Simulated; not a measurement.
Gas-phase electronic energies from the program, PBE0-D4/def2-TZVP geometries. CCSD(T)/CBS adds triple-zeta CCSD(T) − MP2 to the extrapolated MP2 energy (def2 sets, frozen cores). DFT in def2-TZVPP. B3LYP here is the variant with VWN-RPA as its local correlation; programs differ in this. Elements past krypton have def2 core potentials. For Sb outer-core shells are correlated without core-valence functions, which leaves a few kJ/mol of doubt a bond. Each species was taken in one conformer, which may not be the lowest.

`C[SiH](O)F` + `CC[CH2][SbH2]` → `C[SiH](O)[SbH2]` + `CCCF`  (formal exchange of groups at the Si–F bond)

`C[SiH](O)F`:

Cartesian coordinates in Å:
```
C -1.110 -0.099 -0.305
Si 0.731 -0.187 -0.141
O 1.357 1.039 0.740
F 1.077 -1.586 0.558
H -1.482 -0.934 -0.904
H -1.409 0.832 -0.793
H -1.600 -0.145 0.672
H 1.445 -0.145 -1.433
H 0.990 1.225 1.605
```

`CC[CH2][SbH2]`:

Cartesian coordinates in Å:
```
C 1.032 -1.497 0.210
C -0.122 -0.536 -0.033
C 0.300 0.919 0.075
Sb -1.269 2.377 -0.254
H 1.456 -1.358 1.209
H 0.709 -2.538 0.128
H 1.835 -1.339 -0.514
H -0.551 -0.719 -1.024
H -0.926 -0.736 0.682
H 1.087 1.154 -0.648
H 0.711 1.136 1.066
H -2.391 1.558 0.747
H -1.872 1.578 -1.643
```

`C[SiH](O)[SbH2]`:

Cartesian coordinates in Å:
```
C 0.889 1.065 0.023
Si 0.114 -0.588 0.413
O 0.908 -1.834 -0.336
Sb -2.316 -0.818 -0.394
H 0.333 1.865 0.518
H 1.925 1.106 0.374
H 0.878 1.256 -1.052
H 0.134 -0.780 1.895
H 1.831 -1.970 -0.113
H -1.969 0.096 -1.798
H -2.727 0.601 0.469
```

`CCCF`:

Cartesian coordinates in Å:
```
C 0.139 1.246 -0.296
C 0.341 -0.251 -0.456
C -0.316 -1.058 0.635
F -1.691 -0.872 0.611
H -0.924 1.496 -0.299
H 0.617 1.798 -1.108
H 0.563 1.602 0.646
H -0.047 -0.588 -1.422
H 1.410 -0.496 -0.446
H 0.036 -0.749 1.625
H -0.129 -2.128 0.509
```

```csv
level,ΔE (kcal/mol),difference from CCSD(T)/CBS
PBE-D4,38.1,-6.5
B3LYP-D4,41.3,-3.3
ωB97M-V,42.4,-2.2
B2PLYP,43.5,-1.1
PBE,38.0,-6.6
HF/def2-TZVPP,43.0,-1.6
MP2/def2-TZVPP,47.0,2.4
SCS-MP2/def2-TZVPP,46.2,1.6
CCSD/def2-TZVPP,44.5,-0.1
CCSD(T)/def2-TZVPP,44.5,-0.1
HF/def2-QZVPP,43.7,-0.9
MP2/def2-QZVPP,47.3,2.7
SCS-MP2/def2-QZVPP,46.5,1.9
HF/CBS(def2),43.8,-0.8
MP2/CBS(def2),47.1,2.5
CCSD/CBS(def2),44.6,0.0
CCSD(T)/CBS,44.6,0
```

Largest T1 diagnostic among the species: 0.013.

In def2-TZVPP, CCSD(T) changes the Hartree–Fock value by +1.5 kcal/mol (the triples alone add −0.0 kcal/mol) and MP2 changes it by +3.9 kcal/mol. From PBE to PBE0 (25 % exact exchange), in def2-TZVPP and without D4, ΔE moves by +1.2 kcal/mol.

CCSD(T)/CBS has its own doubt, a few kJ/mol and more with outer-core shells, so smaller differences from it don't rank the levels.

Wall-clock times of runs on species here (9 to 13 atoms): PBE-D4/def2-TZVPP single point (4 runs), 1.7 to 3.3 s each; B3LYP-D4/def2-TZVPP single point (4 runs), 2.3 to 6.5 s each; B97M-V/def2-TZVPP single point (2 runs), 4 to 6.5 s each; MP2/def2-QZVPP single point (4 runs), 13 to 29 s each; PBE0-D4/def2-TZVP relaxation (4 runs), 10 to 49 s each; CCSD(T)/def2-TZVPP single point (4 runs), 36 s to 4.1 min each. They ran on 2 to 4 threads of various Arm Neoverse and Intel Xeon processors (where recorded). Some hosts were shared, and the program was a development build.
